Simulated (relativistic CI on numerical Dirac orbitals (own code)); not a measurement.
**Line list: Forbidden lines, Bk79+**

Computed by Dirac-Coulomb-Breit CI, KLI orbitals optimised for each configuration, model QED (radiative potential, 1s self-energy scaled to tabulated hydrogen-like ionisation energies), unscaled Slater integrals (own radial code, finite nucleus).

Configuration list (outside the closed core [Ne]): 3s2 3p6, 3s2 3p5 3d, 3s 3p6 3d, 3s2 3p5 4s, 3s2 3p5 4p, 3s2 3p5 4d, 3s2 3p5 4f, 3s 3p6 4s, 3p6 3d2, 3p5 3d3, 3p5 3d2 4s, 3p5 3d2 4p, 3p5 3d2 4d, 3p5 3d2 4f, 3p6 3d 4s, 3p5 3d 4s2, 3p5 3d 4s 4p, 3p5 3d 4s 4d, 3p5 3d 4s 4f. Double excitations out of closed p, d and f shells are left out; levels of such configurations are missing from the list, as are those of other unlisted configurations, and high levels can miss mixing partners.

```tsv
λ vac (nm)	Lower	Upper	Type	A (s⁻¹)	gf	Branching (%)
0.30725	3s2 3p5 3d 3P°_0 [2]	3s2 3p5 4s 3P°_2 [24]	E2	1.82e+10	1.29e-04	4.4
0.30861	3s2 3p5 3d 3P°_1 [3]	3s2 3p5 4s 3P°_2 [24]	E2	5.04e+10	3.60e-04	12.3
0.30878	3s2 3p5 3d 3F°_3 [4]	3s2 3p5 4s 3P°_2 [24]	E2	4.94e+10	3.53e-04	12.0
0.30931	3s2 3p5 3d 3D°_2 [5]	3s2 3p5 4s 3P°_2 [24]	E2	6.15e+10	4.41e-04	15.0
0.33051	3s2 3p5 3d 3F°_4 [6]	3s2 3p5 4s 3P°_2 [24]	E2	1.40e+11	1.15e-03	34.2
0.33127	3s2 3p5 3d 1D°_2 [7]	3s2 3p5 4s 3P°_2 [24]	E2	2.22e+10	1.82e-04	5.4
0.33264	3s2 3p5 3d 3D°_3 [8]	3s2 3p5 4s 3P°_2 [24]	E2	6.20e+10	5.14e-04	15.1
0.53103	3s 3p6 3d 3D_1 [14]	3p6 3d2 3P_2 [21]	E2	1.03e+10	2.19e-04	n/a
0.53254	3s 3p6 3d 3D_2 [15]	3p6 3d2 1G_4 [22]	E2	1.39e+10	5.33e-04	n/a
0.53321	3s 3p6 3d 3D_3 [16]	3p6 3d2 3F_4 [32]	E2	1.95e+10	7.47e-04	n/a
0.53470	3s 3p6 3d 1D_2 [17]	3p6 3d2 1D_2 [33]	E2	2.42e+10	5.19e-04	n/a
0.53707	3s 3p6 3d 3D_2 [15]	3p6 3d2 3F_3 [20]	E2	9.58e+09	2.90e-04	n/a
0.53801	3s 3p6 3d 1D_2 [17]	3p6 3d2 3F_4 [32]	E2	1.05e+10	4.09e-04	n/a
0.60770	3s 3p6 3d 3D_2 [15]	3p6 3d2 3F_2 [18]	E2	1.01e+10	2.79e-04	n/a
0.92250	3s2 3p5 3d 3F°_4 [6]	3s2 3p5 3d 3F°_3 [13]	M1	1.31e+10	1.17e-03	58.3
0.93323	3s2 3p5 3d 1D°_2 [7]	3s2 3p5 3d 3P°_2 [12]	M1	7.82e+09	5.10e-04	35.2
0.93663	3s2 3p5 3d 3F°_3 [4]	3s2 3p5 3d 3F°_2 [10]	M1	1.39e+10	9.15e-04	63.4
0.93923	3s2 3p5 3d 3D°_3 [8]	3s2 3p5 3d 3F°_3 [13]	M1	5.52e+09	5.11e-04	24.6
0.94146	3s2 3p5 3d 3D°_2 [5]	3s2 3p5 3d 3F°_2 [10]	M1	4.93e+09	3.28e-04	22.5
0.94417	3s2 3p5 3d 3D°_3 [8]	3s2 3p5 3d 3P°_2 [12]	M1	6.15e+09	4.11e-04	27.7
```

Terms are leading LS components. Brackets give the number of a level in order of energy, since labels repeat. The list gives strong lines, with weight on those to low levels, among the lowest 200 of 1944 levels, so that lines to higher ones, which can be the strongest, are missing. Levels whose partners in the same complex of configurations lie outside the list can be far off, and so can their lines. Rates are taken at the computed energies, electric ones in the length gauge.

At this charge energies of transitions that change n are usually good to better than 1 %, and those within a shell (Δn = 0) to a few per cent.

Q: From the table, what is the radiative lifetime of 3s2 3p5 4s 3P°_2?

A: The listed rates from this level add up to about 4.04e+11 s⁻¹, 98 % of its decay; with all channels τ = 2.44e-12 s.

LS names give the leading component of a level, which can be under half, so a name can repeat, a term be missing and a line seem to break the LS rules.

Cost: the calculation behind this took 2.5 s (wall time) on one thread of Arm Neoverse N1. The host was shared, so the time is rough.
